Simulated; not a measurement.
The numbers below are computed, except where a source is named.
Db+, 104 electrons, occupied as [Rn] 5f14 6d1 7s2 7p1 (not the ground configuration). Code: a radial shooting solver on a logarithmic mesh with Libxc functionals. Model: Dirac Kohn-Sham, BLYP, spin-unpolarised, spherical densities, finite nucleus; open shells are shared between the two j in proportion to 2j + 1; Fermi nuclear charge, rms radius 5.96 fm (estimated from 0.836 A^(1/3) + 0.57 fm).

Unscreened Slater integrals over Kohn-Sham orbitals (hartree). Large and small components are both included.

| integral | value |
|---|---|
| F0(7p3/2,7p3/2) | 0.21804 |
| F2(7p3/2,7p3/2) | 0.11941 |
| F0(7p3/2,7p1/2) | 0.23665 |
| G2(7p3/2,7p1/2) | 0.11627 |
| F0(7p3/2,6d5/2) | 0.26149 |
| F2(7p3/2,6d5/2) | 0.097463 |
| G1(7p3/2,6d5/2) | 0.056636 |
| G3(7p3/2,6d5/2) | 0.043072 |
| F0(7p3/2,6d3/2) | 0.26413 |
| F2(7p3/2,6d3/2) | 0.092309 |
| G1(7p3/2,6d3/2) | 0.046014 |
| G3(7p3/2,6d3/2) | 0.036605 |
| F0(7p1/2,7p1/2) | 0.26404 |
| F0(7p1/2,6d5/2) | 0.30527 |
| G3(7p1/2,6d5/2) | 0.079062 |
| F0(7p1/2,6d3/2) | 0.30966 |
| G1(7p1/2,6d3/2) | 0.099902 |
| F0(6d5/2,6d5/2) | 0.40258 |
| F2(6d5/2,6d5/2) | 0.21139 |
| F4(6d5/2,6d5/2) | 0.13973 |
| F0(6d5/2,6d3/2) | 0.41522 |
| F2(6d5/2,6d3/2) | 0.21756 |
| G2(6d5/2,6d3/2) | 0.21674 |
| G4(6d5/2,6d3/2) | 0.14345 |
| F0(6d3/2,6d3/2) | 0.42933 |
| F2(6d3/2,6d3/2) | 0.22587 |

The calculation behind this took 0.25 s on one thread (processor not recorded).
